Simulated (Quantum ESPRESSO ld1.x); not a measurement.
Results of a calculation; reference values are marked as such.
The fermium ion Fm97+, 3 electrons, occupied as [He] 2s1 (the NIST ground configuration).

Level of theory: Dirac Kohn-Sham, PBEsol, spin-unpolarised, spherical densities, point nucleus (ld1.x of Quantum ESPRESSO 7.5).

Energy parts (eV):
| part | energy |
|---|---|
| total | -361590 |
| kinetic | 532577 |
| electron-nucleus | -897926 |
| Hartree | 6242 |
| exchange-correlation | -2483 |

Orbitals (lengths in bohr, moments of r in powers of bohr):
| orbital | occ. | eigenvalue (eV) | <r^2> | <r^4> | small-component weight |
|---|---|---|---|---|---|
| 1s1/2 | 2 | -157808 | 0.0002020 | 1.202e-07 | 1.57e-01 |
| 2s1/2 | 1 | -40434.5 | 0.002745 | 0.00001348 | 4.01e-02 |

The highest occupied level is 2s1/2 at -40434 eV. Summed over all electrons, <r^2> = 0.003149 bohr^2, which gives a Langevin (diamagnetic) susceptibility term of -0.00249 x 10^-6 cm^3/mol. For comparison, the ionisation energy in NIST's Atomic Spectra Database is 40482 eV (theoretical). In exact Kohn-Sham theory the highest level is minus the ionisation energy, but local and semilocal functionals leave it too shallow, through self-interaction and a potential that decays too fast; potentials with the right tail come closer.

Beside tabulated values, note that spin-unpolarised runs miss the spin-polarisation part of the exchange energy of open shells.

Run time: the run behind this took 0.53 s (wall time) on one thread (processor not recorded).
